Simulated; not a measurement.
Species: Al V. Configuration: [He] 2s2 2p4 3p1 (not the ground configuration). All-electron calculation, scalar-relativistic Kohn-Sham, B86b exchange with PBE correlation, spin-polarised, spherical densities, finite nucleus; open shells are filled with parallel spins first; Fermi nuclear charge, rms radius 3.061 fm. Program: a radial shooting solver on a logarithmic mesh with Libxc functionals.

Local quantities along the radius. ELF = 1/(1 + alpha^2) is the electron localisation function; alpha = (tau - tau_W)/tau_unif compares the Pauli kinetic energy density with that of the uniform gas (summed over spins); -r V(r) is the screened charge that the Kohn-Sham potential of spin up presents (atomic units); s = |grad rho|/(2 (3 pi^2)^(1/3) rho^(4/3)) is the reduced gradient. tau is taken from the large components.

r (bohr)    ELF     alpha  -r V(r)       s
0.006908  1.000  0.007252    12.83  0.4149
0.008711  1.000  0.007694    12.78  0.4174
0.01099   1.000  0.008312    12.71  0.4224
0.01385   1.000  0.009183    12.62  0.4304
0.01747   1.000   0.01043    12.51  0.4417
0.02204   1.000   0.01228    12.37  0.4574
0.02779   1.000   0.01510    12.20  0.4786
0.03533   1.000   0.01985    11.98  0.5083
0.04455   0.999   0.02778    11.72  0.5472
0.05618   0.998   0.04251    11.41  0.5998
0.07085   0.995   0.07256    11.05  0.6711
0.08936   0.981    0.1409    10.63  0.7657
0.1127    0.911    0.3126    10.16  0.8808
0.1421    0.638    0.7541    9.644  0.9776
0.1792    0.278     1.613    9.066  0.9235
0.226     0.192     2.051    8.446  0.6121
0.2873    0.376     1.287    7.858  0.3470
0.3624    0.692    0.6673    7.264  0.3559
0.457     0.838    0.4393    6.657  0.4985
0.5763    0.863    0.3983    6.088  0.7178
0.7268    0.784    0.5251    5.593   1.046
0.9166    0.401     1.221    5.200   1.493
1.156     0.087     3.245    4.924   1.630
1.458     0.139     2.484    4.772   1.065
1.838     0.367     1.314    4.733   1.216
2.337     0.354     1.350    4.548   2.150
2.947     0.158     2.307    4.454   4.145
3.717     0.025     6.197    4.356   9.454
4.687     0.001     28.45    4.211   27.30

On this mesh the ELF has minima near r = 0.23, 1.3 bohr, which separate the shells, and maxima near 0.58 (0.86), 2.1 (0.40).

Timing: the run behind this took 0.1 s (wall time) on one thread (processor not recorded).
